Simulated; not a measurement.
Input (SVWN5/def2-TZVP):

Input:
```yaml
crystal:
  periodic: [false, false, false]
  atoms:
    - {symbol: H, position_ang: [-0.00000000, -0.00000000, -1.94064139]}
    - {symbol: N, position_ang: [-0.00000000, -0.00000000, -0.94059254]}
    - {symbol: Si, position_ang: [0.00000000, 0.00000000, 0.60891351]}
basis:
  gaussian:
    orbitals: def2-TZVP
hamiltonian:
  xc: {name: SVWN5}
relax: {f_tol: 0.003, max_steps: 100}
```

End of the output:

```
relax step   2: F+E_penalty+E_count = -9340.59072782 eV  Δ(F+E_penalty+E_count) = -2.958e-3 eV  max|allowed force component| = 1.211e-1 eV/Å  Δτ_max = 0.0062 Å  (29 SCF iters, accepted)
these checks for a lower state are left out or cut short: starts, cluster_reference, orbital_swaps, neighbouring_geometries, increment
integrals: 0.01 GiB planned
451 factors; their error is unknown
mean field: 0.13 GiB planned
mean field evaluation 32: about -9340.5909 eV, gradient 2.5e-5 eV
mean field -9340.59091870 eV, -343.2603849822 hartree, gradient 2.5e-5 eV, S^2 0.000000; 0 other end points of the search recorded, 0 dependent functions left out
the calculation of the forces begins
reference -9340.59094341 eV, -343.2603858904 hartree; 11, 11 occupied and 63, 63 virtual orbitals, 451 factors
relax step   3: F+E_penalty+E_count = -9340.59091870 eV  Δ(F+E_penalty+E_count) = -1.909e-4 eV  max|allowed force component| = 1.394e-2 eV/Å  Δτ_max = 0.0020 Å  (29 SCF iters, accepted)
these checks for a lower state are left out or cut short: starts, cluster_reference, orbital_swaps, neighbouring_geometries, increment
integrals: 0.01 GiB planned
451 factors; their error is unknown
mean field: 0.13 GiB planned
mean field -9340.59092051 eV, -343.2603850486 hartree, gradient 2.5e-5 eV, S^2 0.000000; 0 other end points of the search recorded, 0 dependent functions left out
the calculation of the forces begins
reference -9340.59094522 eV, -343.2603859568 hartree; 11, 11 occupied and 63, 63 virtual orbitals, 451 factors
relax step   4: F+E_penalty+E_count = -9340.59092051 eV  Δ(F+E_penalty+E_count) = -1.808e-6 eV  max|allowed force component| = 1.606e-3 eV/Å  Δτ_max = 0.0002 Å  (29 SCF iters, accepted)
integrals: 0.01 GiB planned
451 factors; their error is unknown
mean field: 0.13 GiB planned
mean field evaluation 64: about -9340.5909 eV, gradient 4.0e-5 eV
mean field -9340.59092051 eV, -343.2603850486 hartree, gradient 2.5e-5 eV, S^2 0.000000; 1 other end points of the search recorded, 0 dependent functions left out
the calculation of the forces begins
reference -9340.59094522 eV, -343.2603859568 hartree; 11, 11 occupied and 63, 63 virtual orbitals, 451 factors
Total energy: -9340.59094522 eV, -343.2603859568 hartree
Atom 0 at    -0.000000     0.000000    -1.948996 Å, force    -0.000000    -0.000000     0.000377 eV/Å
Atom 1 at     0.000000    -0.000000    -0.937475 Å, force     0.000000     0.000000    -0.001606 eV/Å
Atom 2 at    -0.000000     0.000000     0.614151 Å, force    -0.000000    -0.000000     0.001229 eV/Å
Dipole moment:     0.000000     0.000000     0.012515 e Å
```
